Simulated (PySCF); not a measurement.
**Lu(CH3)3 relaxed at several levels**

Computed with PySCF 2.14.0, def2-SVP on the ligands, density fitting, scalar-relativistic core potentials, no spin-orbit coupling, vacuum. Each row is relaxed at its own level from the same template. Distances are means of the shortest metal–ligand contacts, charges and spins Mulliken's; removal energies are rigid, with the ligand's formal charge and no counterpoise, so too large; for an anion taken off a cation in vacuum most of it is the attraction of opposite charges, and multiply charged cations can part far more cheaply with an electron moved from ligand to metal. lcecp potentials hold a fixed number of 4f electrons in the core, out of states, spins and gaps.

```
level      basis on the metal  point group  M–CH3 (Å)  charge on M (e)  dipole (D)  removal of one CH3 (eV)  unstable modes (below −25 cm⁻¹)
  PBE  lcecp-1-SVP with ECP60           C3      2.319             0.83        3.66                     9.67                         3 (soft)
 TPSS  lcecp-1-SVP with ECP60           C3      2.337             1.00        3.67                     9.62                        not given
```

Q: What does the calculation give for PBE0, lcecp-1-SVP with ECP60?

A: point group: C3, M–CH3 (Å): 2.320, charge on M (e): 1.06, dipole (D): 3.49, removal of one CH3 (eV): 9.74, unstable modes (below −25 cm⁻¹): not given.
```xyz
13

Lu    0.0000    0.0000   -0.6786
C     2.2204   -0.0036   -0.0067
H     2.9480    0.2898   -0.7895
H     2.3745    0.7107    0.8257
H     2.5487   -0.9930    0.3666
C    -1.1071    1.9247   -0.0067
H    -1.7250    2.4082   -0.7895
H    -1.8027    1.7010    0.8257
H    -0.4143    2.7037    0.3666
C    -1.1133   -1.9211   -0.0067
H    -1.2231   -2.6980   -0.7895
H    -0.5718   -2.4117    0.8257
H    -2.1343   -1.7107    0.3666
```

Members with unstable modes aren't minima as they stand: saddle points kept by symmetry or, where the modes are soft, flat surfaces and noise. Moved off a saddle point of the template and relaxed again: PBE, PBE0, TPSS. One start shape was tried for each, so a minimum needn't be the lowest isomer.

Time and hardware: 10 timed runs behind this (inputs of 13 atoms) needed 1.7 s to 3.7 min of wall time each (median 47 s), on 2 threads of various Arm Neoverse and Intel Xeon processors. The hosts were shared, so the times are rough.
